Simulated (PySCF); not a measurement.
The aim was a calculation of CH₅BO₃, singlet, geometry from GFN2-xTB with B3LYP/6-31G, IEF-PCM(water) run with PySCF.

The PySCF input:
```python
from pyscf import gto, scf, dft, solvent

mol = gto.M(
    atom='''
B     0.01418998    0.02814444    0.50381150
O    -0.21440423   -0.55518038    1.71404321
H    -0.00020355   -0.03296419    2.48579483
O     0.52346110    1.29534987    0.35617885
H     0.71294341    1.77494457    1.16047888
O    -0.29856168   -0.71619977   -0.57514783
C    -0.11128416   -0.26471109   -1.89907019
H     0.74936553   -0.78025390   -2.33212961
H    -1.00790193   -0.51803087   -2.46717458
H     0.05859022    0.81209099   -1.93219955
''',
    basis='6-31g',
    verbose=4,
)

mf = dft.RKS(mol)
mf.xc = 'b3lyp'
mf = mf.PCM()
mf.with_solvent.method = 'IEF-PCM'
mf.with_solvent.eps = 'water'
mf.kernel()
```

Output, abridged:

```
level_shift factor = 0
DIIS = <class 'pyscf.scf.diis.CDIIS'>
diis_start_cycle = 1
diis_space = 8
diis_damp = 0
SCF conv_tol = 1e-09
SCF conv_tol_grad = None
SCF max_cycles = 50
direct_scf = True
direct_scf_tol = 1e-13
XC library pyscf.dft.libxc version 7.1.2
    S. Lehtola, C. Steigemann, M. J. T. Oliveira, and M. A. L. Marques,  SoftwareX 7, 1–5 (2018)
XC functionals = b3lyp
    P. J. Stephens, F. J. Devlin, C. F. Chabalowski, and M. J. Frisch,  J. Phys. Chem. 98, 11623 (1994)
radial grids:
    Treutler-Ahlrichs [JCP 102, 346 (1995); DOI:10.1063/1.469408] (M4) radial grids

becke partition: Becke, JCP 88, 2547 (1988); DOI:10.1063/1.454033
pruning grids: <function nwchem_prune>
grids dens level: 3
symmetrized grids: False
atomic radii adjust function: <function treutler_atomic_radii_adjust>
small_rho_cutoff = 0
******** <class 'pyscf.solvent.pcm.PCM'> (In testing) ********

WARN: PCM is an experimental feature. It is still in testing.
Features and APIs may be changed in the future.

lebedev_order = 29 (302 grids per sphere)
eps = water
frozen = False
Set gradient conv threshold to 3.16228e-05
Initial guess from minao.
tot grids = 119456
Traceback (most recent call last):
  File "input.py", line 25, in <module>
  File "<string>", line 2, in kernel
  File "site-packages/pyscf/scf/hf.py", line 2099, in scf
  File "site-packages/pyscf/scf/hf.py", line 132, in kernel
  File "site-packages/pyscf/solvent/_attach_solvent.py", line 88, in get_veff
  File "site-packages/pyscf/solvent/ddcosmo.py", line 764, in kernel
  File "site-packages/pyscf/solvent/pcm.py", line 470, in _get_vind
  File "site-packages/pyscf/solvent/pcm.py", line 433, in build
TypeError: unsupported operand type(s) for -: 'str' and 'float'
```

Q: What went wrong, and how is it mended?

A: Eps was given the solvent's name. The program stops before any SCF cycle: `TypeError: unsupported operand type(s) for -: 'str' and 'float'`. Mend: 78.3553.
```diff
 mf.with_solvent.method = 'IEF-PCM'
-mf.with_solvent.eps = 'water'
+mf.with_solvent.eps = 78.3553
 mf.kernel()
```
The mended run converges to -291.69535 Eh.
